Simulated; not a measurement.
Reactions of ClH2ISn, SMILES `[Cl][SnH2][I]`.

Program: an electronic-structure code. Geometries: PBE0-D4/def2-TZVP. ΔE: electronic, gas phase. CCSD(T)/CBS is the MP2 limit (def2-TZVPP, def2-QZVPP) plus CCSD(T) − MP2 in def2-TZVPP, frozen cores. This one scheme is used for every species. def2 core potentials past Kr. For I, Sn outer-core shells are correlated without core-valence functions, which leaves a few kJ/mol of doubt a bond. One conformer a species, not always the lowest.

**Question.** Order these by ΔE at CCSD(T)/CBS, lowest first. (An estimate is asked.)
A. `[Cl][SnH2][I]` + HCl → `[Cl][SnH2][Cl]` + HI
B. `[Cl][SnH2][I]` + NH₃ → `[NH2][SnH2][Cl]` + HI
C. `[Cl][SnH2][I]` + `FCS` → `FC[S][SnH2][Cl]` + HI
D. `[Cl][SnH2][I]` + trichlorosilane → `[Cl][SnH2][Si](Cl)(Cl)Cl` + HI

**Answer.** A (+25.5 kJ/mol), C (+50.4 kJ/mol), D (+92.8 kJ/mol), B (+111.2 kJ/mol).

Largest T1 diagnostic: 0.012, for `FC[S][SnH2][Cl]`.

Wall times of runs on species here: PBE0-D4/def2-TZVP vibrational analysis (7 runs), 1.5 to 56 s each. They ran on 2 to 4 threads of various AMD EPYC and Arm Neoverse processors (where recorded). Some shared hosts; development build.
